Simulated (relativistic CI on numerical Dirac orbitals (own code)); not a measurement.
# What each ingredient does to the levels of Pa⁷⁺

Base calculation: Dirac-Coulomb-Breit CI, KLI orbitals optimised for each configuration, QED by a radiative potential, unscaled Slater integrals.

Configuration list (outside the closed core [Xe] 4f14 5d10): 6s2.6p4, 6s.6p5, 6s2.6p3.5f, 6s2.6p3.6d, 6p6, 6s2.6p3.6f, 6s.6p4.6d, 6s2.6p2.5f.6d, 6s2.6p3.7s, 6s2.6p2.5f.7s, 6s.6p4.5f, 6s.6p3.5f2, 6s2.6p3.6g, 6s2.6p2.6d2, 6s2.6p.5f.6d2, 6s2.6p.6d3, 6s2.6p.6d2.6f, 6s.6p2.6d3, 6s2.6p.6d2.7s. Double excitations out of closed p, d and f shells are left out; levels of such configurations are missing from the list, as are those of other unlisted configurations, and high levels can miss mixing partners. These lack a partner that the ground configuration has and come out too high: 6s.6p4.5f, 6s2.6p3.6g.

The lowest level and the first level of each name with at least 55 % of one term (blank where a level has no safe partner in the second run):

```
           Level  Base (cm⁻¹)  Shift (cm⁻¹)
    6s2.6p4 3P_2          0.0           0.0
    6s2.6p4 3P_1      80937.4        +194.4
    6s2.6p4 1D_2      87617.6        +313.8
 6s2.6p3.5f 3H_6     205962.9        +366.6
 6s2.6p3.5f 3D_1     206151.9        +457.3
 6s2.6p3.5f 3F_3     208828.4        +444.9
 6s2.6p3.5f 3P_1     212666.2        +418.4
 6s2.6p3.5f 1G_4     216601.7        +480.0
 6s2.6p3.5f 3P_0     216760.4        +380.1
6s2.6p3.6d 3G°_4     297106.8        +545.0
```

At this charge configurations can still be misplaced by up to about 7 % of their energy. Levels and lines within the n = 5 or 6 shells can be off by up to 10 % or somewhat more, and those that change n by about 2 %, since core polarisation is missing. Levels that differ in their count of f electrons can be misplaced by several ten thousand cm⁻¹, since the correlation energy of f electrons is missing or only estimated; rates across such gaps can be off by orders of magnitude.

Problem. One thing was changed in a second run, which moved the levels as shown. Which?
A. non-relativistic limit
B. P86 correlation estimate
C. Breit term removed
D. QED terms removed
E. one mean potential for all configurations
F. configuration mixing switched off

Solution. E. One mean potential for all configurations. One potential for all configurations removes the relaxation of the orbitals, which moves whole configurations and changes the integrals a little.

LS names give the leading component of a level, which can be under half, so a name can repeat, a term be missing and a line seem to break the LS rules.

Run times: of two timed runs behind this, the shorter took 2 s of wall time and the longer 5.5 s, on one thread of AMD EPYC 7R43 (Zen 3). The hosts were shared with other jobs, which can slow a run.
